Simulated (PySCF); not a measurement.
Computed shifts of a molecule C5H7FO, PBE/pcSseg-1 in PySCF, GIAO, gas phase, equivalent atoms averaged, in ppm (number of nuclei): ¹³C: 163.3 (1), 124.0 (1), 85.5 (1), 46.1 (1), 26.5 (1). ¹⁹F: -129.6 (1). ¹H: 4.86 (1), 4.32 (1), 3.44 (1), 3.24 (1), 1.83 (3). References: ¹³C against TMS (σ = 182.0 ppm); ¹⁹F against CFCl3 (σ = 133.6 ppm); ¹⁷O against H2O (σ = 334.3 ppm); ¹H against TMS (σ = 31.49 ppm), references at their B3LYP-D3(BJ)/def2-TZVP geometries, non-relativistic. Geometry: B3LYP-D3(BJ)/def2-SVP. One conformer was computed; it need not be the lowest.

**Question.** Which structure fits?
A) CCC1=C(F)CO1
B) C#CC[C@H](F)CO
C) COCC=C=CF
D) C=C1C[C@@](C)(F)O1

**Answer.** D, C=C1C[C@@](C)(F)O1
